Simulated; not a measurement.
Ideal-gas functions of CH₄F₂Si, SMILES `FC(F)[SiH3]` at 800 K and 1 bar, from a frequency run at PBE0-D4/def2-TZVP.

Molar mass 82.12 g/mol, point group Cs (symmetry number 1), electronic degeneracy 1, moments of inertia 56.77, 120.459, 161.71 u Å². Harmonic wavenumbers (cm⁻¹, unscaled): 125, 210, 290, 479, 591, 623, 764, 901, 932, 938, 1074, 1128, 1340, 1359, 2241, 2252, 2263, 3045.

Use S(trans) = R[1.5 ln M + 2.5 ln T − 1.1517]; rotational temperatures θ = 24.2544 K / I; S(rot) = R[ln(√π/σ · √(T³/θAθBθC)) + 1.5]; for each mode x = 1.438777 ν̃/T, S = R[x/(eˣ − 1) − ln(1 − e⁻ˣ)] and H = RT x/(eˣ − 1); 1 cm⁻¹ = 0.0119627 kJ/mol; R = 8.31446 J/(mol·K).

Question: By hand: the entropy, in J/(mol·K).

Answer: Translation 184.3. Rotation: θ = 0.4272, 0.2013, 0.15 K, giving 118.7. Vibration, mode by mode: 20.74, 16.46, 13.82, 9.81, 8.19, 7.79, 6.30, 5.16, 4.93, 4.89, 4.02, 3.73, 2.76, 2.69, 0.76, 0.74, 0.73, 0.23, in all 113.7. Electronic 0.0. Sum 416.7 J/(mol·K).

Question: By hand: H − E and G − E in kJ/mol, counted from the electronic energy.

Answer: Zero-point energy ½ × 20555 × 0.0119627 = 122.9; thermal vibration 47.8; translation, rotation and pV give 4 RT = 26.6. H − E = 197.3 kJ/mol, and G − E = 197.3 − 800 × 416.7/1000 = -136.1 kJ/mol.

Vibration gives 27 % of the entropy, 20.7 J/(mol·K) of it from the mode under 150 cm⁻¹: soft modes count most, and the harmonic formula is weakest for them.

Wall-clock times of runs on this molecule (8 atoms): PBE0-D4/def2-TZVP relaxation, 16 s; PBE0-D4/def2-TZVP vibrational analysis, 77 s. They ran on 2 threads of AMD EPYC 7B13. The hosts were shared with other jobs. The program was a development build.
